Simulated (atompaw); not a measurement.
## calcium PAW (atompaw): all-electron and pseudo phase curves

atompaw 4.2.0.5 input, output lines left out:

```
Ca 20
LDA-PW scalarrelativistic loggrid 1500 logderivrange -4 5 226
4 4 3 0 0 0
4 1 0
3 2 0
0 0 0
c
c
c
v
c
v
v
v
2
3.00 2.55 2.90 2.35
y
4.5
n
n
y
1.6
n
bloechl sinc
3 0 ultrasoft
```

The phase is arctan(r·u′/u) with u = r·R(r), unwrapped; energies in Ry, scanned from -4 to 5 Ry. A pole is an energy at which the radial function vanishes at the test radius. The pseudo phase is shifted by a multiple of π to meet the all-electron one at the reference energy, and phase errors are pseudo minus all-electron; the curves can meet again beyond the range given. Levels narrower than the energy grid can be missing from the lists of poles.

| channel | radius (bohr) | reference energy (Ry) | poles, all-electron | poles, pseudo | unbroken range about the reference energy with phases within 0.05 rad | phase error 1 Ry above the reference energy (rad) |
| --- | --- | --- | --- | --- | --- | --- |
| s | 3.02 | -0.28 | -3.41, 1.69 | 1.63, 4.42 | -3.3 to 4.4 | -0.008 |
| p | 3.02 | -0.11 | -2.00, 2.43 | -2.00, 2.51 | below 4.1 | +0.006 |
| d | 3.02 | -0.16 | 0.14, 3.57 | 0.14, 3.72 | below 4.7 | +0.002 |

Phases in the p channel:

```json
{"E (Ry)": "-4.00", "all-electron": "1.391", "pseudo": "1.391"}
{"E (Ry)": "-3.76", "all-electron": "1.384", "pseudo": "1.384"}
{"E (Ry)": "-3.52", "all-electron": "1.375", "pseudo": "1.375"}
{"E (Ry)": "-3.28", "all-electron": "1.365", "pseudo": "1.365"}
{"E (Ry)": "-3.04", "all-electron": "1.353", "pseudo": "1.353"}
{"E (Ry)": "-2.80", "all-electron": "1.336", "pseudo": "1.336"}
{"E (Ry)": "-2.56", "all-electron": "1.309", "pseudo": "1.310"}
{"E (Ry)": "-2.32", "all-electron": "1.245", "pseudo": "1.245"}
{"E (Ry)": "-2.08", "all-electron": "-0.938", "pseudo": "-0.938"}
{"E (Ry)": "-1.84", "all-electron": "-1.736", "pseudo": "-1.736"}
{"E (Ry)": "-1.60", "all-electron": "-1.797", "pseudo": "-1.797"}
{"E (Ry)": "-1.36", "all-electron": "-1.835", "pseudo": "-1.835"}
{"E (Ry)": "-1.12", "all-electron": "-1.873", "pseudo": "-1.873"}
{"E (Ry)": "-0.88", "all-electron": "-1.917", "pseudo": "-1.917"}
{"E (Ry)": "-0.64", "all-electron": "-1.976", "pseudo": "-1.976"}
{"E (Ry)": "-0.40", "all-electron": "-2.061", "pseudo": "-2.061"}
{"E (Ry)": "-0.16", "all-electron": "-2.198", "pseudo": "-2.198"}
{"E (Ry)": "0.08", "all-electron": "-2.447", "pseudo": "-2.447"}
{"E (Ry)": "0.32", "all-electron": "-2.934", "pseudo": "-2.932"}
{"E (Ry)": "0.56", "all-electron": "-3.618", "pseudo": "-3.613"}
{"E (Ry)": "0.80", "all-electron": "-4.091", "pseudo": "-4.085"}
{"E (Ry)": "1.04", "all-electron": "-4.333", "pseudo": "-4.327"}
{"E (Ry)": "1.28", "all-electron": "-4.467", "pseudo": "-4.461"}
{"E (Ry)": "1.52", "all-electron": "-4.551", "pseudo": "-4.545"}
{"E (Ry)": "1.76", "all-electron": "-4.609", "pseudo": "-4.603"}
{"E (Ry)": "2.00", "all-electron": "-4.653", "pseudo": "-4.646"}
{"E (Ry)": "2.24", "all-electron": "-4.688", "pseudo": "-4.681"}
{"E (Ry)": "2.48", "all-electron": "-4.718", "pseudo": "-4.709"}
{"E (Ry)": "2.72", "all-electron": "-4.745", "pseudo": "-4.735"}
{"E (Ry)": "2.96", "all-electron": "-4.771", "pseudo": "-4.758"}
{"E (Ry)": "3.20", "all-electron": "-4.797", "pseudo": "-4.780"}
{"E (Ry)": "3.44", "all-electron": "-4.824", "pseudo": "-4.803"}
{"E (Ry)": "3.68", "all-electron": "-4.854", "pseudo": "-4.827"}
{"E (Ry)": "3.92", "all-electron": "-4.891", "pseudo": "-4.854"}
{"E (Ry)": "4.16", "all-electron": "-4.937", "pseudo": "-4.885"}
{"E (Ry)": "4.40", "all-electron": "-5.001", "pseudo": "-4.922"}
{"E (Ry)": "4.64", "all-electron": "-5.099", "pseudo": "-4.971"}
{"E (Ry)": "4.88", "all-electron": "-5.272", "pseudo": "-5.039"}
```

Cost: the atompaw run behind this took 9.3 s of wall time on one thread (processor not recorded).
